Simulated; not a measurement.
A set of 12 reactions (ligand exchange), with CCSD(T)/CBS values in kJ/mol:

| reaction | ΔE |
| --- | --- |
| `[GaH2][SiH]1OCS1` + `PS` → `S[PH][GaH2]` + `C1O[SiH2]S1` | -56.0 |
| `S[SiH2][CH2][GeH3]` + H₂Se → `S[SiH2][SeH]` + `[CH3][GeH3]` | -55.4 |
| `BOCC(F)(F)F` + `FC([SiH3])S` → `BSC(F)[SiH3]` + `OCC(F)(F)F` | 45.8 |
| `[SiH3]B[S][GaH2]` + H–F → `[F][GaH2]` + `[SiH3]BS` | 3.0 |
| `BCS[SiH2]C` + `S[SiH](Cl)Cl` → `C[SiH2]S[SiH](Cl)Cl` + `BCS` | -10.7 |
| `O[SiH2][NH][GeH3]` + H₂Te → `O[SiH2][TeH]` + `[NH2][GeH3]` | 14.7 |
| `[SiH3][CH2][AlH][GaH2]` + H₂Te → `[SiH3][CH2][AlH][TeH]` + `[GaH3]` | -103.3 |
| `N=C[SiH2][GeH2][F]` + `[NH2][GeH3]` → `[F][GeH2][NH][GeH3]` + `N=C[SiH3]` | -23.6 |
| `O[SiH](O)[SiH2]F` + `[OH][GeH3]` → `O[SiH](O)[O][GeH3]` + `F[SiH3]` | -160.6 |
| `[GaH2][Te][GeH3]` + HBr → `[GaH2][Br]` + `[GeH3][TeH]` | -9.3 |
| `B[CH]([InH2])I` + `C=CC=N` → `C=C/C=[N]\[InH2]` + `BCI` | -18.9 |
| `[CH3][SnH2][NH][SiH3]` + `CCO` → `CC[O][SnH2][CH3]` + `N[SiH3]` | -12.1 |

Calculated with an electronic-structure code (gas phase, PBE0-D4/def2-TZVP geometries, no zero-point term in ΔE). CCSD(T)/CBS adds triple-zeta CCSD(T) − MP2 to the extrapolated MP2 energy (def2 sets, frozen cores). This one scheme is used for every species. DFT in def2-TZVPP. Elements past krypton have def2 core potentials. For Br, Ga, Ge, I, In, Se, Sn, Te outer-core shells are correlated without core-valence functions, which leaves a few kJ/mol of doubt a bond. Scalar relativity is left out up to krypton. Each species was taken in one conformer, which may not be the lowest. Close contacts that the SMILES don't draw, and that count in the energies: Ga···S 2.53 Å in `S[PH][GaH2]`; H···Ga 1.98 Å in `[SiH3]B[S][GaH2]`; I···B 2.51 Å in `B[CH]([InH2])I`; I···B 2.50 Å in `BCI`.

Q: Give the mean, mean absolute and largest difference (level minus CCSD(T)/CBS, kJ/mol) for: PBE-D4, r2SCAN-D4, PBE0-D4, B2PLYP, r2SCAN, HF/def2-TZVPP, MP2/def2-TZVPP, SCS-MP2/def2-TZVPP, CCSD/def2-TZVPP, CCSD(T)/def2-TZVPP, MP2/def2-QZVPP, SCS-MP2/def2-QZVPP, MP2/CBS(def2), CCSD/CBS(def2). (Estimate.)

A: Computed: 
```json
{"level": "PBE-D4", "mean": "3.2", "mean absolute": "10.0", "largest": "31.9"}
{"level": "r2SCAN-D4", "mean": "-1.6", "mean absolute": "5.8", "largest": "-13.7"}
{"level": "PBE0-D4", "mean": "2.1", "mean absolute": "6.7", "largest": "19.4"}
{"level": "B2PLYP", "mean": "-3.4", "mean absolute": "6.2", "largest": "-22.2"}
{"level": "r2SCAN", "mean": "-2.0", "mean absolute": "6.4", "largest": "-13.9"}
{"level": "HF/def2-TZVPP", "mean": "-9.0", "mean absolute": "18.0", "largest": "-46.9"}
{"level": "MP2/def2-TZVPP", "mean": "-2.8", "mean absolute": "3.7", "largest": "-10.3"}
{"level": "SCS-MP2/def2-TZVPP", "mean": "-3.6", "mean absolute": "5.6", "largest": "-13.8"}
{"level": "CCSD/def2-TZVPP", "mean": "-0.5", "mean absolute": "5.0", "largest": "-12.3"}
{"level": "CCSD(T)/def2-TZVPP", "mean": "0.2", "mean absolute": "3.1", "largest": "7.1"}
{"level": "MP2/def2-QZVPP", "mean": "-3.1", "mean absolute": "3.9", "largest": "-12.5"}
{"level": "SCS-MP2/def2-QZVPP", "mean": "-3.9", "mean absolute": "5.1", "largest": "-12.1"}
{"level": "MP2/CBS(def2)", "mean": "-3.0", "mean absolute": "4.7", "largest": "-13.6"}
{"level": "CCSD/CBS(def2)", "mean": "-0.6", "mean absolute": "2.4", "largest": "-6.7"}
```

The largest T1 diagnostic in the set is 0.017, for `C=C/C=[N]\[InH2]` (customary mark 0.02).

CCSD(T)/CBS is a level of theory with its own doubt, and the functionals carry their triple-zeta basis error, so these figures describe this set and don't rank the functionals.

Wall times of runs on species here (2 to 15 atoms): PBE-D4/def2-TZVPP single point (46 runs), 0.2 to 16 s each on 2 to 4 threads, plus one NVIDIA H100 GPU for 2 of the runs; PBE0-D4/def2-TZVPP single point (46 runs), 0.15 to 16 s each on 2 to 4 threads, plus one NVIDIA H100 GPU for 2 of the runs; CCSD(T)/def2-QZVPP single point (10 runs), 0.75 to 49 s each on 2 to 4 threads, plus one NVIDIA H100 GPU for one of the runs; MP2/def2-QZVPP single point (36 runs), 3.6 to 33 s each on 2 to 4 threads, plus one NVIDIA H100 GPU for 4 of the runs; CCSD(T)/def2-TZVPP single point (46 runs), 0.25 s to 8.4 min each on 2 to 4 threads, plus one NVIDIA H100 GPU for 4 of the runs; PBE0-D4/def2-TZVP vibrational analysis (41 runs), 1.2 s to 4.6 min each on 2 to 4 threads, plus one NVIDIA H100 GPU for one of the runs. They ran on various AMD EPYC, Arm Neoverse and Intel Xeon processors (where recorded). Some hosts and some GPUs were shared with other jobs. The program was a development build.
